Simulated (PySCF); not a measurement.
Intended: C2H6BCl, singlet, at a GFN2-xTB geometry, TPSS/6-31G (PySCF).

Here is a job for PySCF.
```python
from pyscf import gto, scf, dft

mol = gto.M(
    atom='''
B    -0.341209   -0.054941    0.069220
Cl    1.317371    0.211657   -0.266234
C    -0.740284   -0.969385    1.294242
H    -1.682794   -1.488577    1.137144
H    -0.877596   -0.345792    2.178685
H     0.018587   -1.704934    1.550219
C    -1.429621    0.620646   -0.855566
H    -2.361010    0.816921   -0.329983
H    -1.675543   -0.055972   -1.675035
H    -1.091480    1.547323   -1.313216
''',
    basis='6-31g',
    charge=0,
    spin=0,
    verbose=3,
)

mf = dft.RKS(mol)
mf.xc = 'tpss,lyp'
mf.kernel()
```

It wrote (shortened):

```
converged SCF energy = -564.94170723356
```

Question: What went wrong, and how is it mended?

Answer: The correlation part of another functional was typed. The run ends without an error, but with the wrong result: -564.94171 Eh against -564.91173 Eh for the correct input (-18.81 kcal/mol). Signs: functional in use tpss,lyp in place of tpss. Mend: 'tpss'.
```diff
 mf = dft.RKS(mol)
-mf.xc = 'tpss,lyp'
+mf.xc = 'tpss'
 mf.kernel()
```
